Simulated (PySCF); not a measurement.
Isomers of CH10Ge3O. Computed with PySCF 2.14.0, PBE0-D3(BJ)/def2-SVP geometry optimisation, gas phase. Energies are electronic, without zero-point or thermal terms, for one conformer each. No frequencies were run at this level. Point groups hold within 0.08 Å.

Question: Rank from lowest to highest electronic energy at this level (kJ/mol).
A. `[CH3:1][O:2][GeH2:3][GeH2:4][GeH3:5]` with C1–O2–Ge3–Ge4 -63°, O2–Ge3–Ge4–Ge5 61°
B. `[CH3:1][O:2][GeH:3]([GeH3:4])[GeH3:5]` with C1–O2–Ge3–Ge4 67°

Answer: A (0.0), B (4.2).

Neighbours under 10 kJ/mol apart (C[O][GeH2][GeH2][GeH3] and C[O][GeH]([GeH3])[GeH3]) can change places with a better method, another conformer or zero-point energy.

```csv
SMILES,E (Eh),E rel (kJ/mol),dipole (D),point group,"A, B, C (MHz)"
C[O][GeH2][GeH2][GeH3],-6348.58441,0.0,1.10,C1,"1846, 647.9, 515.3"
C[O][GeH]([GeH3])[GeH3],-6348.58280,4.2,0.91,C1,"1473, 724.6, 519.5"
```

Question: How do the relative energies change in single points at PBE0/pcSseg-1 (no added dispersion term) on the same geometries?

Answer: 
```json
{"SMILES": "C[O][GeH2][GeH2][GeH3]", "PBE0-D3(BJ)/def2-SVP (kJ/mol)": "0.0", "PBE0/pcSseg-1 (kJ/mol)": "0.0", "shift": "0.0"}
{"SMILES": "C[O][GeH]([GeH3])[GeH3]", "PBE0-D3(BJ)/def2-SVP (kJ/mol)": "4.2", "PBE0/pcSseg-1 (kJ/mol)": "3.2", "shift": "-1.0"}
```

Each column counts from its own lowest isomer. The order is unchanged; the largest shift is 1.0 kJ/mol.

Question: As an exercise, what shares would exp(−E/RT) give at 2000 K from these electronic energies alone (no entropy, no degeneracies)?

Answer: RT = 16.629 kJ/mol: C[O][GeH2][GeH2][GeH3] 56.4 %, C[O][GeH]([GeH3])[GeH3] 43.6 %.

Wall time of the runs with 15 atoms in the input: PBE0/pcSseg-1 NMR shielding (2 runs), 28 s to 1.8 min each; PBE0-D3(BJ)/def2-SVP geometry optimisation (2 runs), 3.3 to 16 min each. They ran on one thread of Intel Xeon at 2.5 GHz (where recorded). The times give a sense of scale, and aren't a controlled comparison. Some hosts were shared with other jobs.
